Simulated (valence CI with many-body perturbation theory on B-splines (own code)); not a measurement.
Ac5+: magnetic and hyperfine properties of the levels

Computed by relativistic CI+MBPT: six valence electrons over a frozen Dirac-Fock core [Xe] 4f14 5d10, radial functions for each j: 9 s, 9 p, 8 d, 6 f, 3 g, 1 h, with the one-electron correlation potential Σ1, the two-electron term Σ2, the three-electron term Σ3, Breit, model QED; selected CI, second order for the rest, scaled by the run's own slope (own B-spline code, finite nucleus).

With an open or low-lying f shell, different configurations can be misplaced against each other by up to about 5,000 cm⁻¹. No measured spectrum was set against this ion. As an estimate, levels hold to about 250 cm⁻¹ or 0.2 % of their energy and the worst to 1 %, as in measured heavy ions of charge 2 to 7; those with d or f electrons hold less well. Among the levels kept, up to 710 cm⁻¹ of a level comes from second order outside the variational space, and about a tenth of that is noise between levels of different J, which matters for small intervals.

A/g_I is the dipole constant over the nuclear g factor μ/I (μ in nuclear magnetons, uniformly magnetised nucleus), B/Q the quadrupole constant per barn. Both hold the static response of the core; the bare values leave it out. Large factors of s and p1/2 electrons are usually good to 5 to 10 %; those of open d and f shells near neutrality can be off by tens of per cent, and small factors of p3/2, d and f electrons come from cancelling terms and can be off by a factor of two or in sign, in half-filled shells by more. B is blank for J = 1/2, where it vanishes, and for nearly pure S terms. Energies count from the lowest level. Levels with J = 0 are left out.

Levels are named by their leading jj configuration (3d3/2^4 stands for four electrons in 3d with j = 3/2), which in mixed levels can hold well under half, so a name can repeat and another be missing. Letters in brackets count levels of one name in rising energy.

| Level | E (cm⁻¹) | g | A/g_I (MHz) | A/g_I bare | B/Q (MHz/b) | B/Q bare |
| --- | --- | --- | --- | --- | --- | --- |
| (6s^2 6p1/2^2 6p3/2^2) J=2 | 0.0 | 1.367 | 2550 | 2000 | 2240 | 2000 |
| (6s^2 6p1/2 6p3/2^3) J=1 | 59450 | 1.501 | -8430 | -8320 | -3690 | -3230 |
| (6s^2 6p1/2 6p3/2^3) J=2 | 66527 | 1.133 | 13600 | 12500 | -9640 | -8470 |
| (5f5/2 6s^2 6p1/2^2 6p3/2) J=3 | 140710 | 0.982 | 916 | 855 | -1700 | -1670 |
| (5f5/2 6s^2 6p1/2^2 6p3/2) J=4 | 144310 | 1.173 | 759 | 739 | 1340 | 882 |
| (5f5/2 6s^2 6p1/2^2 6p3/2) J=2 | 146330 | 0.960 | 709 | 814 | -3070 | -2720 |
| (5f5/2 6s^2 6p1/2^2 6p3/2) J=1 | 148110 | 0.364 | -271 | 483 | 272 | 145 |
| (5f7/2 6s^2 6p1/2^2 6p3/2) J=5 | 149510 | 1.244 | 614 | 555 | 3100 | 2200 |
| (5f7/2 6s^2 6p1/2^2 6p3/2) J=3 | 150270 | 1.189 | 149 | 319 | -4880 | -4490 |
| (5f7/2 6s^2 6p1/2^2 6p3/2) J=4 | 158120 | 1.068 | 884 | 842 | 1790 | 1220 |
| (5f7/2 6s^2 6p1/2^2 6p3/2) J=2 | 162570 | 0.960 | -448 | 45.7 | 361 | 42.3 |
| (6s^2 6p1/2^2 6p3/2 6d3/2) J=2 | 168920 | 1.090 | 3000 | 2510 | 63.2 | 41.2 |
| (6s^2 6p1/2^2 6p3/2 6d3/2) J=1 | 171490 | 1.215 | -1020 | -1330 | -1850 | -1480 |
| (6s^2 6p1/2^2 6p3/2 6d3/2) J=3 | 172470 | 1.214 | 1360 | 968 | 3870 | 3210 |
| (6s^2 6p1/2^2 6p3/2 6d5/2) J=2 | 176090 | 1.325 | 12500 | 11400 | -5370 | -4770 |
| (6s^2 6p1/2^2 6p3/2 6d5/2) J=4 | 178380 | 1.301 | 721 | 455 | 4800 | 3800 |
| (6s^2 6p1/2^2 6p3/2 6d5/2) J=1 | 193680 | 1.136 | -7310 | -6770 | 83.7 | 0.178 |
| (6s^2 6p1/2^2 6p3/2 6d5/2) J=3 | 194000 | 1.121 | 997 | 825 | 2980 | 2380 |
| (5f5/2 6s^2 6p1/2 6p3/2^2) J=3 [a] | 194530 | 0.984 | 3770 | 3590 | -6090 | -5470 |
| (5f5/2 6s^2 6p1/2 6p3/2^2) J=2 [a] | 194950 | 0.817 | 3190 | 3100 | -2410 | -2230 |
| (5f7/2 6s^2 6p1/2 6p3/2^2) J=4 | 197420 | 1.189 | 108 | 169 | -1510 | -1580 |
| (6s 6p1/2^2 6p3/2^3) J=2 | 198240 | 1.427 | 24600 | 22600 | -5380 | -4690 |
| (5f5/2 6s^2 6p1/2 6p3/2^2) J=1 | 198280 | 0.547 | 2290 | 2600 | 518 | 375 |
| (5f5/2 6s^2 6p1/2 6p3/2^2) J=4 | 200150 | 1.135 | 1420 | 1350 | 345 | 88.0 |
| (5f7/2 6s^2 6p1/2 6p3/2^2) J=5 | 200680 | 1.203 | -1060 | -921 | 3930 | 3050 |
| (5f5/2 6s^2 6p1/2 6p3/2^2) J=3 [b] | 203990 | 1.192 | -430 | -274 | -2280 | -2070 |
| (5f5/2 6s^2 6p1/2 6p3/2^2) J=5 | 205780 | 1.093 | 5120 | 4800 | 696 | 386 |
| (5f5/2 6s^2 6p1/2 6p3/2^2) J=2 [b] | 207910 | 1.070 | 2110 | 2150 | 462 | 348 |

Question: Take the isotope of mass number 227, with I = 3/2, μ = 1.1 μN and Q = 1.74 b. What is the hyperfine structure of (5f5/2 6s^2 6p1/2^2 6p3/2) J=3?

Answer: From the table A = 672 MHz, B = -2970 MHz. Shifts from the centre of gravity in MHz: F = 3/2: -5810, F = 5/2: -1910, F = 7/2: 1480, F = 9/2: 2280.

Time and hardware: the run behind this took 39 min of wall time on one thread of Intel Xeon at 2.3 GHz. The host was shared with other jobs, which can slow a run.
